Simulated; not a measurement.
Reactions of C6H7B (`Bc1ccccc1`).

Gas-phase electronic energies from the program, PBE0-D4/def2-TZVP geometries. CBS: MP2 limit from def2 TZ/QZ plus the TZ coupled-cluster correction, frozen cores. This one scheme is used for every species, atoms too. For atomizations the MP2-based limit and the directly extrapolated one differ by several kJ/mol either way, and by 10 to 25 for some Ge, Se and Sn compounds, so smaller differences from it don't rank the levels. Functionals use def2-TZVPP. Open shells (•) are unrestricted, without spin–orbit coupling. Spin–orbit coupling would lower the free atoms: a little for B, C. Bonds to Ge are less sure, by a few kJ/mol each and by 10 to 20 or more in all where they break to atoms, as the def2 sets lack core-valence functions. Scalar relativity is left out up to krypton. Each species was taken in one conformer, which may not be the lowest.

```json
{"reaction": "`Bc1ccccc1` + `CNN` → `CN(N)c1ccccc1` + BH₃", "CCSD(T)/CBS(def2) (kJ/mol)": "66"}
{"reaction": "`Bc1ccccc1` + `CC(=N)N` → `BCC(=N)N` + `c1ccccc1`", "CCSD(T)/CBS(def2) (kJ/mol)": "?"}
{"reaction": "`Bc1ccccc1` + `CC(O)[SiH3]` → `BOC(C)[SiH3]` + `c1ccccc1`", "CCSD(T)/CBS(def2) (kJ/mol)": "-123"}
{"reaction": "`Bc1ccccc1` + `C[NH][GeH3]` → `B[N](C)[GeH3]` + `c1ccccc1`", "CCSD(T)/CBS(def2) (kJ/mol)": "-130"}
{"reaction": "`Bc1ccccc1` + `[CH2]1[NH][AlH]1` → `B[N]1[CH2][AlH]1` + `c1ccccc1`", "CCSD(T)/CBS(def2) (kJ/mol)": "-111"}
{"reaction": "`Bc1ccccc1` + `CC[NH][GeH3]` → `B[N]([GeH3])CC` + `c1ccccc1`", "CCSD(T)/CBS(def2) (kJ/mol)": "-128"}
{"reaction": "`Bc1ccccc1` + `OCCO` → `BOCCO` + `c1ccccc1`", "CCSD(T)/CBS(def2) (kJ/mol)": "-112"}
{"reaction": "`Bc1ccccc1` + `BN[SiH2]Cl` → `BN([SiH2]Cl)c1ccccc1` + BH₃", "CCSD(T)/CBS(def2) (kJ/mol)": "?"}
{"reaction": "`Bc1ccccc1` → B• + 6 C• + 7 H•", "CCSD(T)/CBS(def2) (kJ/mol)": "?"}
```

(1) Fill in the missing values. (Best estimate.)

Largest T1 diagnostic: 0.015, for `[CH2]1[NH][AlH]1`.

Results:

(1) Computed: `Bc1ccccc1` + `CC(=N)N` → `BCC(=N)N` + `c1ccccc1`: +25.5 kJ/mol; `Bc1ccccc1` + `BN[SiH2]Cl` → `BN([SiH2]Cl)c1ccccc1` + BH₃: +88.7 kJ/mol; `Bc1ccccc1` → B• + 6 C• + 7 H•: +6436.8 kJ/mol.

Wall-clock times of runs on species here (4 to 19 atoms): PBE0-D4/def2-TZVPP single point (19 runs), 0.45 to 5.5 s each on 2 to 4 threads, plus one NVIDIA H100 GPU for 3 of the runs; PBE0-D4/def2-TZVP vibrational analysis (12 runs), 3.5 s to 6.2 min each on 2 to 4 threads, plus one NVIDIA H100 GPU for 3 of the runs. They ran on various AMD EPYC, Arm Neoverse and Intel Xeon processors (where recorded). Some hosts and some GPUs were shared, and the program was a development build.
